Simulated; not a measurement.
Reactions of C2HCl2FSi (`C#C[Si](F)(Cl)Cl`).

Program: an electronic-structure code. Geometries: PBE0-D4/def2-TZVP. ΔE: electronic, gas phase. CCSD(T)/CBS is the MP2 limit (def2-TZVPP, def2-QZVPP) plus CCSD(T) − MP2 in def2-TZVPP, frozen cores. This one scheme is used for every species. DFT in def2-TZVPP. For Ge outer-core shells are correlated without core-valence functions, which leaves a few kJ/mol of doubt a bond. Scalar relativity is left out up to krypton. Each species was taken in one conformer, which may not be the lowest.

| reaction | ωB97M-V (kJ/mol) |
| --- | --- |
| `C#C[Si](F)(Cl)Cl` + H₂O → `O[Si](F)(Cl)Cl` + `C#C` | -77 |
| `C#C[Si](F)(Cl)Cl` + `O[SiH2]F` → `C#CO[SiH2]F` + `F[SiH](Cl)Cl` | 135 |
| `C#C[Si](F)(Cl)Cl` + CH₃OH → `CO[Si](F)(Cl)Cl` + `C#C` | -81 |
| `C#C[Si](F)(Cl)Cl` + H–F → `F[Si](F)(Cl)Cl` + `C#C` | -110 |
| `C#C[Si](F)(Cl)Cl` + `[F][GeH]([F])[Cl]` → `C#[C][Ge]([F])([F])[Cl]` + `F[SiH](Cl)Cl` | 26 |
| `C#C[Si](F)(Cl)Cl` + HCl → `F[Si](Cl)(Cl)Cl` + `C#C` | -59 |
| `C#C[Si](F)(Cl)Cl` + CH₄ → `C#C[Si](C)(Cl)Cl` + H–F | 135 |

Question: Give the CCSD(T)/CBS values in the same order. (An estimate is asked.)

Answer: Computed: -71, 145, -79, -104, 24, -54, 131 kJ/mol.

Largest T1 diagnostic: 0.013, for `C#C`.

Wall times of runs on species here: PBE0-D4/def2-TZVP vibrational analysis (17 runs), 0.8 s to 4.3 min each. They ran on 2 to 4 threads of various AMD EPYC, Arm Neoverse and Intel Xeon processors (where recorded), plus one NVIDIA H100 GPU for one of the runs. Some shared hosts and GPUs; development build.
